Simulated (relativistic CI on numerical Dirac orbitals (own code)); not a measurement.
# What each ingredient does to the levels of Pa LII

Base calculation: Dirac-Coulomb-Breit CI, KLI orbitals optimised for each configuration, QED by a radiative potential, unscaled Slater integrals.

Configuration list (outside the closed core [Ar] 3d10): 4s²4p⁶4d⁴, 4s²4p⁶4d³4f, 4s²4p⁵4d⁵, 4s²4p⁵4d⁴4f, 4s4p⁶4d⁵, 4s4p⁶4d⁴4f, 4s²4p⁶4d³5s, 4s²4p⁶4d²4f5s, 4s²4p⁶4d³5p, 4s²4p⁶4d³5d, 4s²4p⁵4d⁴5s, 4p⁶4d⁵4f, 4s²4p⁶4d³5f, 4s4p⁶4d³4f5s, 4s²4p⁶4d²5s5p, 4s²4p⁶4d³6s, 4s²4p⁶4d³6p, 4p⁶4d⁵5p, 4p⁶4d⁶, 4p⁵4d⁷, 4p⁵4d⁶4f, 4s²4p⁶4d²5s², 4s²4p⁶4d4f5s², 4s²4p⁵4d²4f5s², 4s4p⁶4d²4f5s². Double excitations out of closed p, d and f shells are left out; levels of such configurations are missing from the list, as are those of other unlisted configurations, and high levels can miss mixing partners. These lack a partner that the ground configuration has and come out too high: 4s²4p⁵4d⁴5s.

Variants: (1) only the first configuration. Shifts of the energy above 4s²4p⁶4d⁴ ³P0, in cm⁻¹, for the lowest level and the first level of each name with at least 55 % of one term (blank where a level changes its place among those of its configuration and J or its character, or is not in the variant):

```csv
Level,Base,Δ(1)
4s²4p⁶4d⁴ ³P0,0,0
4s²4p⁶4d⁴ ⁵D0,837644,+2754
4s²4p⁶4d⁴ ³H5,875257,+6663
4s²4p⁶4d⁴ ¹I6,889954,+7645
4s²4p⁶4d⁴ ³G5,1326993,+6415
4s²4p⁶4d⁴ ³H6,1329818,+7103
4s²4p⁶4d⁴ ³P1,1441653,+628
4s²4p⁶4d⁴ ¹G4,1446247,+784
```

At this charge energies of transitions that change n are usually good to better than 1 %, and those within a shell (Δn = 0) to a few per cent.

Ionisation energy from the two ground configurations alone: base 2967.65 eV. The NIST ASD value (theoretical) is 2968 eV.

LS names give the leading component of a level, which can be under half, so a name can repeat, a term be missing and a line seem to break the LS rules.

Run times: of two timed runs behind this, the shorter took 0.06 s of wall time and the longer 21 s, on one thread of Arm Neoverse N1 or Arm Neoverse V2. The hosts were shared, so the times are rough.
